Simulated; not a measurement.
## One elementary step

Start structure (CH$_{6}$AlNO, singlet), relaxed at PBE0-D4/def2-TZVP:

Al1  (-0.436, 1.062, 0.556)
N2  (1.243, 1.480, 0.202)
O3  (-1.056, -0.450, 0.147)
C4  (-0.579, -1.610, -0.460)
H5  (0.480, -1.542, -0.741)
H6  (-1.390, 2.093, 1.262)
H7  (1.924, 0.888, -0.245)
H8  (1.656, 2.370, 0.430)
H9  (-0.690, -2.465, 0.216)
H10  (-1.152, -1.827, -1.369)
(Å)

The step: CH₆AlNO ([CH3][O][AlH][NH2]) → CH₃AlO ([CH2]1[O][AlH]1) + NH₃ (still joined by a long Al–N bond); bonds formed: Al1–C4, N2–H5; bonds broken: C4–H5; bonds weakened to dative contacts: Al1–N2. Program: an electronic-structure code. Basis: def2-TZVPP and def2-QZVPP. Cores are frozen in the correlated methods. Extrapolation: Hartree–Fock as exp(−7.88 √X), correlation as X^−2.97. Energies below are by CCSD(T) at an estimated basis limit (MP2 extrapolated from triple and quadruple zeta, plus CCSD(T) − MP2 in triple zeta).

(1) What are the electronic barrier and the energy of the step, from the start structure to the end structure? (Judge from chemistry; the value comes from the calculation.)

No T1 diagnostic of these runs exceeds 0.015.

Answers

(1) By the calculation: Barrier 65.55 kcal/mol; step energy 43.13 kcal/mol (uphill); reverse barrier, their difference, 22.43 kcal/mol. Barrier and step energy count from the start structure, the reverse barrier from the end structure.

The saddle point: One imaginary mode of 1438i cm⁻¹.
```json
{"pair": "Al1–C4", "start (Å)": "2.86", "saddle (Å)": "2.02", "end (Å)": "1.89"}
{"pair": "N2–H5", "start (Å)": "3.26", "saddle (Å)": "1.27", "end (Å)": "1.02"}
{"pair": "Al1–N2", "start (Å)": "1.77", "saddle (Å)": "1.91", "end (Å)": "2.03"}
{"pair": "C4–H5", "start (Å)": "1.10", "saddle (Å)": "1.58", "end (Å)": "2.96"}
```

Zero-point energy (harmonic, PBE0-D4): ZPE is 46.69 kcal/mol at the start and 44.21 kcal/mol at the saddle, so the barrier goes from 65.55 to 63.08 kcal/mol.

Labels in which every atom is bracketed show which atoms are joined, not bond orders.

For scale, one of the runs: CCSD(T)/def2-TZVPP, 219 basis functions, launched by `dft run in.yaml --threads 4 --pin off --events-out ev --progress --plain --max-ram 9574MiB`. The run took 49 s on 4 CPU threads of an Arm Neoverse V1 (shared host), with 3.4 GiB of host memory at its peak.
